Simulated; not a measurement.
Reaction (silylene formation by 1,1-elimination): `CS[SiH](O)S` → `O[Si]S` + CH₃SH

Calculated with an electronic-structure code (gas phase, PBE0-D4/def2-TZVP geometries, no zero-point term in ΔE). CCSD(T)/CBS is the MP2 limit (def2-TZVPP, def2-QZVPP) plus CCSD(T) − MP2 in def2-TZVPP, frozen cores. This one scheme is used for every species. DFT in def2-TZVPP. Each species was taken in one conformer, which may not be the lowest.

```json
{"species": "`CS[SiH](O)S`", "PBE0-D4 energy (Eh)": "-1202.49688"}
{"species": "`O[Si]S`", "PBE0-D4 energy (Eh)": "-763.87420"}
{"species": "CH₃SH", "PBE0-D4 energy (Eh)": "-438.53959"}
```

Task: Work out ΔE.

Result: ΔE = (-763.87420) + (-438.53959) − (-1202.49688) = 0.08309 Eh = +2.26 eV. CCSD(T)/CBS gives +2.19 eV.

Largest T1 diagnostic among the species: 0.015.

The D4 term adds +0.21 eV with B3LYP and +0.11 eV with PBE0; it sums over pairs of atoms, weighted by their polarisabilities, and B3LYP, whose exchange is more repulsive, gets the larger term. In def2-TZVPP, CCSD(T) changes the Hartree–Fock value by +0.07 eV (the triples alone add +0.02 eV) and MP2 changes it by +0.28 eV. From PBE to PBE0 (25 % exact exchange), in def2-TZVPP and without D4, ΔE moves by +0.18 eV.

B3LYP here is the variant with VWN-RPA as its local correlation; programs differ in this.

Wall-clock times of runs on species here (5 to 11 atoms): PBE0-D4/def2-TZVPP single point (3 runs), 0.35 to 4.1 s each; CCSD(T)/def2-QZVPP single point (2 runs), 14 s to 9 min each. They ran on 2 to 4 threads of Arm Neoverse V1 or Intel Xeon 6975P-C (where recorded). Some hosts were shared, and the program was a development build.
